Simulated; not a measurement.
Spin states of iminoborane, started from a rough parent molecule geometry. Each multiplicity (1, 3) was relaxed separately from this start (or a copy with other small noise):

```xyz
4

B      0.5732    -0.0035     0.0390
N     -0.6482    -0.0282    -0.0328
H      1.6818     0.0578     0.0427
H     -1.6068    -0.0261    -0.0489
```

Charge 0. Energies are electronic, without zero-point terms. Runs at multiplicity 5 are not shown (unconverged, doubtful or too high), so this orders the listed states alone. The multiplicity alone is fixed; the spatial state is the one that the search reached.

### Question
Give the order of the spin states from r2SCAN/def2-TZVP (unrestricted).

### Answer
Singlet < triplet. The singlet lies lowest; the triplet follows 87.8 kcal/mol above it.

```csv
state,ΔE (kcal/mol),<S²>,point group,bonding,Hessian
singlet,0.0,0.00,C∞v,same bonds,minimum
triplet,87.8,2.01,Cs,same bonds,minimum
```

- singlet: Bonds (Å): B1–N2 1.235, B1–H3 1.170, N2–H4 0.992; angles (°): N2–B1–H3 180.0, B1–N2–H4 180.0.
- triplet: Distances (Å): B1–N2 1.377, B1–H3 1.220, N2–H4 1.014; angles (°): N2–B1–H3 111.9, B1–N2–H4 139.1.
